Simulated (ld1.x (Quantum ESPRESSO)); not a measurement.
Values are calculated unless marked as measured or tabulated.
Pseudopotentials across the periodic table

Generated with ld1.x 7.5 (TM, RRKJ, ultrasoft, PAW), atompaw 4.2 or ONCVPSP 4.0.1. The cutoff is in Ry: for ld1.x and atompaw files where the sum of valence levels is converged to 10 mRy in a Bessel basis, for ONCV files where the hardest occupied wave has 1 mHa per electron of residual kinetic energy. The error is the largest all-electron minus pseudo excitation energy over each file’s own test configurations (ionisations up to +4, promotions, holes and added fractions of an electron), all of which were solved. The labels leave out finer settings (local radius, basis sizes, second energies), which also bear on the numbers. Spin-polarised tests are not counted. The rows are a selection from randomly drawn settings: files with unsolved tests, undetermined cutoffs or missed reference levels are left out.

A true bound ghost makes a file unfit for plane-wave use even where its test errors are small: the radial tests pick states by their node count and pass the ghost by.

| element | potential | cutoff (Ry) | largest error (meV) | bound ghosts |
| --- | --- | --- | --- | --- |
| Cr | PAW, BP86, scalar-relativistic, rc 1.35/1.85/1.05 (spd), local smoothed, core correction yes, reference 3s2 3p6 3d4.5 4s0 4p0 | 90 | -20 | none |
| Br | TM, LDA (PZ), scalar-relativistic, rc 1.20/1.80 (sp), local smoothed, core correction no, reference 4s2 4p5 | 50 | +182 | s, d |
| Pt | TM semilocal, LDA (PZ), scalar-relativistic, rc 1.25/1.95/2.10 (spd), local p, core correction yes, reference 5s2 5p6 5d9 6s0 6p0 | 100 | +673 | none |
| Pu | TM semilocal, LDA (PZ), scalar-relativistic, rc 3.70/3.65/3.15/1.30 (spdf), local f, core correction no, reference 5f6 6d0 7s1.5 7p0.5 | 140 | -1897 | none |

Fill in the row for Bi: TM semilocal, PBE, scalar-relativistic, rc 1.80/2.05/1.75 (spd), local p, core correction yes, reference 6s2 6p3.

cutoff 30 Ry, largest error -877 meV, bound ghosts: none.

Fill in the row for Zr: TM semilocal, PBE, scalar-relativistic, rc 3.20/4.58/1.75 (spd), local s, core correction no, reference 4d2 5s2 5p0.

cutoff 30 Ry, largest error +383 meV, bound ghosts: none.

Timing: 6 timed runs behind this took 1.1 to 3.9 s of wall time each (median 2.4 s), on one thread (processor not recorded).
